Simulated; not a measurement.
Reaction (ligand exchange at the Si–C bond): `C=C=C([SiH3])Cl` + `N[SiH](Cl)Cl` → `[SiH3]N[SiH](Cl)Cl` + `C=C=CCl`

Calculated with an electronic-structure code (gas phase, PBE0-D4/def2-TZVP geometries, no zero-point term in ΔE). CCSD(T)/CBS adds triple-zeta CCSD(T) − MP2 to the extrapolated MP2 energy (def2 sets, frozen cores). Functionals use def2-TZVPP. B3LYP here is the variant with VWN-RPA as its local correlation; programs differ in this. One conformer a species, not always the lowest.

```json
{"level": "ωB97X-V", "ΔE (kcal/mol)": "-9.8"}
{"level": "B2PLYP", "ΔE (kcal/mol)": "-9.7"}
{"level": "B3LYP", "ΔE (kcal/mol)": "-9.6"}
{"level": "HF/CBS(def2)", "ΔE (kcal/mol)": "-12.1"}
```

Task: What does CCSD(T)/CBS give? (An estimate is asked.)

Result: Computed: -9.8 kcal/mol. The listed levels differ from it by 0.0, 0.1, 0.2, -2.3 kcal/mol.

Largest T1 diagnostic among the species: 0.012.

From PBE to PBE0 (25 % exact exchange), in def2-TZVPP and without D4, ΔE moves by −0.9 kcal/mol. In def2-TZVPP, CCSD(T) changes the Hartree–Fock value by +1.8 kcal/mol (the triples alone add +0.5 kcal/mol) and MP2 changes it by +2.4 kcal/mol.

CCSD(T)/CBS has its own doubt, a few kJ/mol and more with outer-core shells, so smaller differences from it don't rank the levels.

Wall-clock times of runs on species here (7 to 10 atoms): PBE0-D4/def2-TZVPP single point (4 runs), 1.5 to 4.6 s each; PBE0-D4/def2-TZVP vibrational analysis (3 runs), 47 s to 2.9 min each. They ran on 2 to 4 threads of various AMD EPYC and Arm Neoverse processors. The hosts were shared, so the times are rough. The program was a development build.
